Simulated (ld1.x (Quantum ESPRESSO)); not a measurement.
## Reading a pseudo-wave (americium (Am))

Columns: radius, all-electron u(r) and pseudo u(r) of the 7p shell (level -1.12 eV) of americium in the configuration [Xe] 4f14 5d10 5f6 6s2 6p6 6d1 7s2 7p0; PBE, scalar-relativistic, PAW scheme, ld1.x (Quantum ESPRESSO) 7.5.

```
r (bohr)  all-electron   pseudo
   0.190        0.0372   0.0283
   0.380       -0.0106   0.1051
   0.570       -0.1107   0.2083
   0.760       -0.0358   0.3089
   0.950        0.0810   0.3797
   1.140        0.1594   0.4033
   1.330        0.1850   0.3758
   1.520        0.1684   0.3061
   1.710        0.1247   0.2119
   1.900        0.0661   0.1116
   2.090        0.0016   0.0192
   2.280       -0.0632  -0.0591
   2.470       -0.1250  -0.1247
   2.660       -0.1818  -0.1818
   2.850       -0.2330  -0.2330
   3.040       -0.2781  -0.2781
   3.230       -0.3173  -0.3173
   3.420       -0.3506  -0.3506
   3.610       -0.3784  -0.3784
   3.800       -0.4010  -0.4010
   3.990       -0.4187  -0.4187
   4.180       -0.4320  -0.4320
   4.370       -0.4414  -0.4414
   4.560       -0.4471  -0.4471
   4.750       -0.4497  -0.4497
   4.940       -0.4496  -0.4496
```

(1) How many radial nodes do the two functions have?

(2) At about which radius was the pseudo-wave matched?

(3) Is the pseudo-wave norm-conserving?

Answers

(1) The all-electron 7p function has n − l − 1 = 5 (the table is too coarse to show those close to the nucleus); the pseudo-wave has 1, since 1 lower shell of the same l stays in the valence.

(2) 2.70 bohr. The columns agree to 0.0005 from 2.47 bohr on; several derivatives are matched, so the curves merge somewhat inside the radius.

(3) No, it belongs to a PAW set: the norm inside the radius is not constrained, and the difference is carried by the augmentation charge.

Time and hardware: the calculation behind this took 1.6 s of wall time on one thread (processor not recorded).
